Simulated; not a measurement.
Final energies of [H9Si4]+ in kcal/mol relative to the state "singlet", each level at its own relaxed geometry (unnamed code in def2-TZVP; open shells unrestricted; singlets unrestricted at PBE, unrestricted at r2SCAN, unrestricted at B3LYP (VWN5), unrestricted at PBE0). Saddle points were followed down their imaginary modes. An optimiser finds the nearest stationary point, so a lower structure may exist.

The multiplicity alone is fixed; the levels may sit in different spatial states of the open shells.

The structure taken as zero, at PBE0/def2-TZVP:

```xyz
13

Si    -0.6729     2.2647    -0.0685
Si    -0.0191     0.0027     0.0544
Si     2.2446    -0.5402     0.4209
Si    -1.5839    -1.7230    -0.3114
H     -0.5230     2.4800    -1.5336
H      0.2904     3.0653     0.7181
H     -2.0769     2.3783     0.3807
H      3.0829     0.5784    -0.0620
H      2.5266    -1.8422    -0.2216
H      2.2255    -0.6341     1.9068
H     -1.0879    -2.9422     0.3635
H     -1.4933    -1.8219    -1.7937
H     -2.9131    -1.2658     0.1466
```
Charge +1, spin multiplicity 1.

| state | ends at PBE0 as | PBE | r2SCAN | B3LYP (VWN5) | PBE0 |
|---|---|---|---|---|---|
| triplet | bonds of the start (C1) | 34.5 | 32.2 | 38.2 | ? |
| singlet | bonds of the start (Cs) | 0.0 | 0.0 | 0.0 | 0.0 |

Task: Estimate the withheld PBE0 energies.

Result: 
- triplet, PBE0: 35.1
